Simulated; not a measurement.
Mc I, configuration [Rn] 5f14 6d10 7s2 7p3 (a chosen configuration; the ground configuration is not known). All-electron calculation, Dirac Kohn-Sham, exchange-only B88, spin-unpolarised, spherical densities, point nucleus; open shells fill j = l - 1/2 first. Program: a radial shooting solver on a logarithmic mesh with Libxc functionals.

Normalised radial functions P(r) = r R(r) (large component), r in bohr:

r,6d5/2,7p1/2,7p3/2
0.001382,0.0000,0.0240,0.0015
0.002269,0.0002,0.0335,0.0036
0.003727,0.0007,0.0473,0.0080
0.006071,0.0027,0.0655,0.0168
0.00997,0.0098,0.0847,0.0323
0.01637,0.0322,0.0882,0.0515
0.02688,0.0904,0.0418,0.0559
0.0438,0.1910,-0.0653,0.0110
0.07192,0.2384,-0.1155,-0.0688
0.1181,-0.0066,0.0676,-0.0293
0.1939,-0.3278,0.1259,0.1050
0.3159,0.1002,-0.2076,-0.0528
0.5188,0.4360,0.0635,-0.0921
0.852,-0.4783,0.2960,0.2216
1.399,-0.9188,-0.4041,-0.0214
2.297,-0.4568,-0.6993,-0.4672
3.743,-0.0951,-0.3794,-0.5066
6.146,-0.0065,-0.0861,-0.2747
10.09,-0.0001,-0.0062,-0.0729

6d5/2: eigenvalue -16.494 eV, 3 radial nodes at r = 0.117, 0.295, 0.685 bohr, <r> = 1.54 bohr, 90 % of the charge inside 2.29 bohr. 7p1/2: eigenvalue -6.579 eV, 5 radial nodes at r = 0.0333, 0.103, 0.235, 0.492, 1.09 bohr, <r> = 2.59 bohr, 90 % of the charge inside 3.89 bohr. 7p3/2: eigenvalue -1.985 eV, 5 radial nodes at r = 0.0469, 0.130, 0.286, 0.596, 1.37 bohr, <r> = 4.04 bohr, 90 % of the charge inside 6.35 bohr.

Cost: the calculation behind this took 0.27 s of wall time on one thread (processor not recorded).
